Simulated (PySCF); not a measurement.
C2H6CdClN (SMILES C[N](C)[Cd][Cl]), singlet, at a GFN2-xTB geometry (such geometries of metal compounds can be far from the true shape) (core potentials on Cd).

The PySCF input:
```python
from pyscf import gto, scf

mol = gto.Mole()
mol.atom = '''
    Cd   -0.354640    0.464526   -0.543175
    Cl    1.904642    0.806681   -0.030831
    N    -1.040704   -1.156126    0.655613
    C    -0.801356   -0.754374    2.025528
    C    -0.184869   -2.275040    0.322540
    H    -1.037260   -1.596764    2.684634
    H     0.252605   -0.470738    2.220046
    H    -1.461474    0.080746    2.284502
    H     0.893965   -2.052758    0.448347
    H    -0.423663   -3.110299    0.989631
    H    -0.378062   -2.591665   -0.708321
'''
mol.basis = 'def2-sv(p)'
mol.ecp = {'Cd': 'def2-sv(p)'}
mol.charge = 0
mol.spin = 0
mol.verbose = 4
mol.max_memory = 1800
mol.build()

mf = scf.RHF(mol)
mf = mf.density_fit(auxbasis='def2-universal-jkfit')
mf.kernel()
```

Question: What does this run give for the Mulliken (on the basis functions themselves) charges in atom order, number of basis functions, HOMO energy?

Answer: 
The Mulliken (on the basis functions themselves) charges in atom order is Cd1 0.91, Cl2 -0.50, N3 -0.78, C4 -0.16, C5 -0.16, H6 0.11, H7 0.12, H8 0.11, H9 0.12, H10 0.11, H11 0.11. The number of basis functions is 96 and the HOMO energy comes out as -8.50 eV.
